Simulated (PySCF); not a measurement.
## A computed series [M(NCS)2]+

Computed with PySCF 2.14.0, PBE0, def2-SVP on the ligands, density fitting, scalar-relativistic core potentials, no spin-orbit coupling, vacuum. Each member is relaxed from one template within its symmetry. Distances are means of the shortest metal–ligand contacts, charges and spins Mulliken's; removal energies are rigid, with the ligand's formal charge and no counterpoise, so too large; for an anion taken off a cation in vacuum most of it is the attraction of opposite charges, and multiply charged cations can part far more cheaply with an electron moved from ligand to metal. lcecp potentials hold a fixed number of 4f electrons in the core, out of states, spins and gaps. Ligands: NCS thiocyanate bound by N.

| metal | basis on the metal | point group | M–NCS (Å) | charge on M (e) | removal of one NCS (eV) | strongest infrared band, degenerate modes summed (cm⁻¹) | unstable modes (below −25 cm⁻¹) |
| --- | --- | --- | --- | --- | --- | --- | --- |
| La | def2-SVP with ECP46 | C2v | 2.214 | 1.45 | 12.27 | 2003 | 0 |
| Eu | lcecp-1-SVP with ECP52 | C2v | 2.109 | 1.44 | 12.84 | 2002 | 0 |
| Dy | lcecp-1-SVP with ECP55 | C2v | 2.074 | 1.42 | 13.09 | 2005 | 0 |
| Tm | lcecp-1-SVP with ECP58 | C2v | 2.042 | 1.41 | 13.34 | 2008 | 0 |
| Tl | def2-SVP with ECP60 | C2v | 2.050 | 0.98 | 13.88 | 1928 | 0 |

Problem. What does the calculation give for Nd, lcecp-1-SVP with ECP49?

Solution. point group: C2v, M–NCS (Å): 2.132, charge on M (e): 1.41, removal of one NCS (eV): 12.67, strongest infrared band, degenerate modes summed (cm⁻¹): 1999, unstable modes (below −25 cm⁻¹): 0.
```xyz
7

Nd    0.0000    0.0000   -1.3040
N     1.7252    0.0000   -0.0520
C     2.6265    0.0000    0.7714
S     3.7833    0.0000    1.8106
N    -1.7252    0.0000   -0.0520
C    -2.6265    0.0000    0.7714
S    -3.7833    0.0000    1.8106
```

From Nd to Tm the M–NCS distance shrinks by 0.09 Å, the lanthanide contraction, and the energy to remove one NCS rises by 0.67 eV.

One start shape was tried for each, so a minimum needn't be the lowest isomer.

Run times: 24 timed runs behind this (inputs of 7 atoms) took 0.7 s to 3.1 min of wall time each (median 56 s), on 2 threads of various AMD EPYC, Arm Neoverse and Intel Xeon processors. The hosts were shared, so the times are rough.
